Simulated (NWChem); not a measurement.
Molecule: B₂H₆; SMILES of its parts B.B

```xyz
8

B      0.0000     0.8845     0.0000
B      0.0000    -0.8845     0.0000
H      0.0000     0.0000     0.9758
H      1.0409     1.4628     0.0000
H     -1.0409     1.4628     0.0000
H      0.0000     0.0000    -0.9758
H      1.0409    -1.4628     0.0000
H     -1.0409    -1.4628     0.0000
```
Atoms are numbered in this order, from 1.

Program: NWChem. Pople sets run with spherical d functions. STO-3G and 3-21G are far too small for this property and stand as cheap habits. Coordinates come from a B3LYP/6-31G* (spherical d) optimisation. Vertical excitations in the gas phase; the lowest state need not have the same character in each row.

```csv
level,basis functions,"lowest excitation, singlet (eV)",oscillator strength of that lowest state,orbital gap (eV),relative time
"B3LYP/3-21G, TDA",30,6.64,0.000,8.03,1
"B3LYP/6-31G*, TDA",40,6.74,0.000,8.14,2
"B3LYP/6-31+G*, TDA",48,6.62,0.000,7.96,2
"B3LYP/def2-SVP, TDA",58,6.53,0.000,7.90,2
"B3LYP/def2-SVPD, TDA",88,6.52,0.000,7.88,5
"B3LYP/def2-TZVP, TDA",98,6.55,0.000,7.91,7
"B3LYP/aug-cc-pVDZ, TDA",100,6.51,0.000,7.86,8
```

Times are rough ratios from one shared machine.
